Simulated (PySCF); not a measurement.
**NMR data sheet: C₆H₅O₂P**

```
Formula                               : C6H5O2P
SMILES                                : C=Cc1pcoc1C=O
Point group of the computed structure : Cs
Carbon signals                        : 6
Proton signals                        : 5
```

Numbering as in the mapped SMILES `[CH2:1]=[CH:2][c:3]1[p:4][cH:5][o:6][c:7]1[CH:8]=[O:9]`. Hydrogens are named by the atom that carries them. Ha(C1) is cis to C3; Hb(C1) is trans to C3.

[PySCF 2.14.0 with density-fitted response routines: GFN2-xTB geometry; GIAO PBE0/pcSseg-1 shieldings; one computed conformer; in vacuum; non-relativistic]

Referencing at the same level of theory: TMS for ¹H and ¹³C; H3PO4 for ³¹P; ¹⁷O against H2O.

| carbon | δC, type | δH (multiplicity) | HMBC from (2–3 bonds) | span of the C tensor (ppm) |
| --- | --- | --- | --- | --- |
| C1 | 131.6, CH2 | Ha(C1) 6.89 (m); Hb(C1) 6.01 (m) | H(C2) | 217 |
| C2 | 138.2, CH | 8.70 (m) | Ha(C1), Hb(C1) | 239 |
| C3 | 164.6, C | – | H(C8), H(C5), H(C2), Ha(C1), Hb(C1) | 208 |
| C5 | 194.2, CH | 8.93 (m) | – | 264 |
| C7 | 158.2, C | – | H(C8), H(C5), H(C2) | 141 |
| C8 | 184.7, CH | 10.27 (m) | – | 175 |

Other nuclei:
```json
{"atoms": "P4", "nucleus": "³¹P", "environment": "phosphorus bonded to 2 C, in a 5-membered ring", "δ (ppm)": "140.3", "σ (ppm)": "178.1"}
{"atoms": "O9", "nucleus": "¹⁷O", "environment": "aldehyde oxygen", "δ (ppm)": "646.9", "σ (ppm)": "-310.8"}
{"atoms": "O6", "nucleus": "¹⁷O", "environment": "aromatic ring oxygen", "δ (ppm)": "357.1", "σ (ppm)": "-21.0"}
```

- δC 184.7: aldehyde carbonyl carbon; low-lying n→π* states of the double bond to the heteroatom give a large paramagnetic term (-240 ppm).
- δC 138.2: alkene CH; as expected for a trigonal carbon in a double bond.
- δC 131.6: terminal =CH2 carbon; the olefinic region.
- δH 10.27: hydrogen on an aldehyde carbonyl carbon; deshielded by the polar, anisotropic C=O bond.
- δH 8.93: hydrogen on an aromatic CH next to the ring oxygen; the ring current deshields protons in the ring plane.

Splittings by ³¹P in the carbon and heteronuclear signals aren't shown, as no couplings were computed. Shifts are as computed. Against solution values, carbons near 30 ppm lie about +3 ppm off and those near 130 ppm about +5 ppm. Of 1211 compounds with measured shifts, 218 miss one by over three times the rms of a fit or turn the order of signals round; such compounds aren't used in these exercises. Unscaled 17O shifts of doubly bonded oxygen tend to come out too high, by tens of ppm or more. Experimental scales use liquid or dissolved standards, which lie at an offset from isolated H2O (liquid H2O: subtract about 36 ppm) and H3PO4. No couplings were computed; multiplicities are counted from neighbouring protons, with m where these are inequivalent, close in shift, in a saturated or five-membered ring or joined by F or P, and br s for small geminal =CH2 splittings.

Cost: the PBE0/pcSseg-1 NMR shielding run behind this (14 atoms in its input) needed 2.1 min (wall time) on one thread (processor not recorded).
